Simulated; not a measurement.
`[SiH3][SiH2][CH2][InH2]`. Total charge 0; spin multiplicity 1. In takes the def2 core potential.

```xyz
13

Si   -0.757    1.707    0.110
Si   -1.234   -0.550    0.515
C     0.434   -1.367    0.590
In    1.678   -0.513   -0.986
H     0.381    1.654   -0.888
H    -0.207    2.422    1.293
H    -1.822    2.534   -0.514
H    -2.100   -0.718    1.719
H    -1.998   -1.042   -0.667
H     0.924   -1.184    1.549
H     0.344   -2.447    0.445
H     1.222   -0.791   -2.626
H     3.134    0.296   -0.540
```

What are the harmonic wavenumbers in cm⁻¹ at PBE0-D4/def2-TZVP (finite differences of forces, unscaled)? (Estimate.)

Computed: 77, 91, 117, 171, 247, 332, 348, 427, 450, 471, 519, 556, 596, 636, 710, 741, 777, 898, 915, 931, 940, 947, 971, 1386, 1811, 1814, 2065, 2188, 2203, 2220, 2234, 3071, 3137.

Is this a minimum?

Yes, all 33 modes are real.

Give the ideal-gas thermochemistry at 298.15 K and 1 bar (rigid rotor, harmonic oscillator; point group C1, symmetry number 1).

Zero-point energy 209.3 kJ/mol; H(298) − E = 235.4 kJ/mol; entropy 392.6 J/(mol·K), of which translation 174.4, rotation 120.6, vibration 97.5; G(298) − E = 118.4 kJ/mol. Modes under 100 cm⁻¹ are hindered rotations or soft bends, so the harmonic entropy is rough.

Wall-clock times of runs on this molecule (13 atoms): PBE0-D4/def2-TZVP relaxation, 2.9 min; PBE0-D4/def2-TZVP vibrational analysis, 4.2 min. They ran on 4 threads of Arm Neoverse V1. The hosts were shared with other jobs. The program was a development build.
